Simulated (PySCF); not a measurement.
A TDDFT job, as run on `CC/C=C\CB(Cl)Cl`.

The calculation used TDDFT PBE0/def2-SVPD, vertical, gas phase, core orbitals frozen in the response (PySCF).

Input of the driver that calls PySCF (job settings, then Cartesian coordinates in Å):

```
{"job": {"kind": "uv", "xc": "PBE0", "basis": "def2-SVPD", "nstates": 8, "ntriplets": 3}, "charge": 0, "multiplicity": 1}
C     -2.1013     0.8231     0.5095
C     -1.3290     0.1042    -0.5972
C     -0.5787    -1.0629    -0.0388
C      0.7298    -1.2666    -0.0639
C      1.7688    -0.3596    -0.6903
B      2.2521     0.6395     0.4487
Cl     1.5782     2.2131     0.5938
Cl     3.3859     0.1286     1.6356
H     -1.4127     1.2140     1.2548
H     -2.7916     0.1415     1.0018
H     -2.6695     1.6531     0.0967
H     -0.6537     0.8112    -1.0775
H     -2.0388    -0.2577    -1.3472
H     -1.2041    -1.8054     0.4414
H      1.1370    -2.1425     0.4218
H      2.5834    -0.9852    -1.0567
H      1.3372     0.1635    -1.5424
```

The self-consistent field part of the output:

```
coarse grid: 15344 points
cycle   1  E = -1140.1011049630  dE =  8.248e-01  |g| = 4.108e-01  |ddm| = 7.289e+00
cycle   2  E = -1140.0944400128  dE =  6.665e-03  |g| = 4.507e-01  |ddm| = 1.710e+00
cycle   3  E = -1140.1489717099  dE = -5.453e-02  |g| = 5.804e-02  |ddm| = 9.222e-01
cycle   4  E = -1140.1496247288  dE = -6.530e-04  |g| = 3.407e-02  |ddm| = 1.960e-01
cycle   5  E = -1140.1499137829  dE = -2.891e-04  |g| = 9.716e-03  |ddm| = 7.169e-02
cycle   6  E = -1140.1499373415  dE = -2.356e-05  |g| = 1.958e-03  |ddm| = 2.170e-02
cycle   7  E = -1140.1499382715  dE = -9.300e-07  |g| = 5.532e-04  |ddm| = 5.021e-03
final grid: 139088 points
cycle   8  E = -1140.2731079462  dE = -4.716e-05  |g| = 7.975e-03  |ddm| = 2.171e-01
cycle   9  E = -1140.2731032707  dE =  4.676e-06  |g| = 9.028e-03  |ddm| = 3.761e-02
cycle  10  E = -1140.2731251793  dE = -2.191e-05  |g| = 7.352e-04  |ddm| = 1.649e-02
cycle  11  E = -1140.2731253117  dE = -1.325e-07  |g| = 1.976e-04  |ddm| = 1.905e-03
cycle  12  E = -1140.2731253211  dE = -9.398e-09  |g| = 6.961e-05  |ddm| = 5.239e-04
cycle  13  E = -1140.2731253224  dE = -1.288e-09  |g| = 1.711e-05  |ddm| = 1.820e-04
cycle  14  E = -1140.2731253225  dE = -6.594e-11  |g| = 6.928e-06  |ddm| = 4.275e-05
converged SCF energy = -1140.2731253225
```

Task: What follows in the output?

Result: 
```
Static polarisability (au): isotropic 101.123, principal 82.509 97.526 123.334

Singlet excitations
state   eV       nm        f      main configurations
  1   4.7273    262.3   0.07783   H->L 0.97
  2   6.0795    203.9   0.00002   H-1->L 0.99
  3   6.3570    195.0   0.00026   H-2->L 0.72, H-3->L 0.24
  4   6.5041    190.6   0.00201   H->L+1 0.88
  5   6.8743    180.4   0.04283   H-3->L 0.68, H-2->L 0.24
  6   6.9725    177.8   0.20513   H->L+2 0.74
  7   7.1900    172.4   0.06630   H-4->L 0.76, H->L+3 0.12
  8   7.2295    171.5   0.13697   H->L+3 0.58, H-4->L 0.15, H->L+4 0.10

Triplet excitations (Tamm-Dancoff, eV): 3.9461 4.9504 5.8990
```

The SCF starts on a coarse grid; the energy jumps when the final grid takes over, and dE counts afresh there. The run used 246 basis functions and 14 SCF iterations for the ground state.

Time: 1.7 min of wall time; peak memory 0.97 GiB. Hardware: Arm Neoverse N1, one thread (shared host).

Task: What frontier levels and dipole did the ground state of this run have?

Result: HOMO -7.16 eV, LUMO -1.32 eV, dipole 1.35 D.

One conformer (not necessarily the lowest) at the GFN2-xTB geometry, without solvent, vibrations or thermal averaging.
